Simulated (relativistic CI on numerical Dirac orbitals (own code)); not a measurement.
These numbers are calculated, not measured: Dirac-Coulomb-Breit CI, orbitals from a KLI potential per configuration, model QED (radiative potential, 1s self-energy scaled to tabulated hydrogen-like ionisation energies up to Z = 110 and extrapolated), unscaled Slater integrals (own radial code, finite nucleus).

The strongest absorption lines from the ground level of an ion, among the configurations computed and to levels below about 16600 eV (vacuum wavelength in nm, gf): 0.10195 (0.2), 0.12129 (0.064), 0.14736 (1.5), 0.15237 (0.18), 0.19966 (0.72), 0.27376 (1.1), 1.0270 (0.61), 2.6594 (0.016).

(1) Which ion is it?
A. Og CIII
B. Og XCIX
C. No LXXXV
D. Og CI

Answers

(1) D. Og CI has 18 electrons and the ground level 3s2.3p6 1S_0; the strongest line goes to 3s2.3p5.4d 1P°_1. The pattern of lines fixes the number of electrons, and along that sequence the line energies rise steadily with the charge (about as its square where n changes within one kind of shell, about linearly where n is kept but much faster in heavy ions where fine structure, which grows about as Z⁴, sets the gap, and irregularly where shells cross), which fixes Z. Configurations outside the model, such as inner-shell arrays, can give stronger lines. At this charge energies of transitions that change n are usually good to better than 1 %, and those within a shell (Δn = 0) to a few per cent.

LS names give the leading component of a level, which can be under half, so a name can repeat, a term be missing and a line seem to break the LS rules.

Run time: the calculation behind this took 1.2 s on one thread of Intel Xeon Platinum 8375C (Ice Lake). The host was shared with other jobs.
